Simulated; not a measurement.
The numbers below are computed, except where a source is named.
Cf LXXII, configuration [Ar] 3d9. Code: a radial shooting solver on a logarithmic mesh with Libxc functionals. Model: Dirac Kohn-Sham, PBE, spin-unpolarised, spherical densities, point nucleus; open shells are shared between the two j in proportion to 2j + 1.

Unscreened Slater integrals over Kohn-Sham orbitals (eV). Large and small components are both included. Empty in this configuration: 4s1/2.

\begin{tabular}{lr}
integral & value \\ \hline
F0(3d5/2,3d5/2) & 197.28 \\
F2(3d5/2,3d5/2) & 101.89 \\
F4(3d5/2,3d5/2) & 65.888 \\
F0(3d5/2,3d3/2) & 201.41 \\
F2(3d5/2,3d3/2) & 103.06 \\
G2(3d5/2,3d3/2) & 99.391 \\
G4(3d5/2,3d3/2) & 64.215 \\
F0(3d5/2,3p3/2) & 183.16 \\
F2(3d5/2,3p3/2) & 87.191 \\
G1(3d5/2,3p3/2) & 90.941 \\
G3(3d5/2,3p3/2) & 61.264 \\
F0(3d5/2,3p1/2) & 197.45 \\
G3(3d5/2,3p1/2) & 71.305 \\
F0(3d5/2,4s1/2) & 118.50 \\
G2(3d5/2,4s1/2) & 12.082 \\
F0(3d3/2,3d3/2) & 205.93 \\
F2(3d3/2,3d3/2) & 104.69 \\
F0(3d3/2,3p3/2) & 186.43 \\
F2(3d3/2,3p3/2) & 86.627 \\
G1(3d3/2,3p3/2) & 87.715 \\
G3(3d3/2,3p3/2) & 59.046 \\
F0(3d3/2,3p1/2) & 201.70 \\
G1(3d3/2,3p1/2) & 112.07 \\
F0(3d3/2,4s1/2) & 119.56 \\
G2(3d3/2,4s1/2) & 11.798 \\
F0(3p3/2,3p3/2) & 175.20 \\
F2(3p3/2,3p3/2) & 86.438 \\
F0(3p3/2,3p1/2) & 186.70 \\
G2(3p3/2,3p1/2) & 84.205 \\
F0(3p3/2,4s1/2) & 116.03 \\
G1(3p3/2,4s1/2) & 12.745 \\
F0(3p1/2,3p1/2) & 202.09 \\
F0(3p1/2,4s1/2) & 119.64 \\
G1(3p1/2,4s1/2) & 12.580 \\
F0(4s1/2,4s1/2) & 95.634 \\
\end{tabular}

The run behind this took 0.08 s of wall time on one thread (processor not recorded).
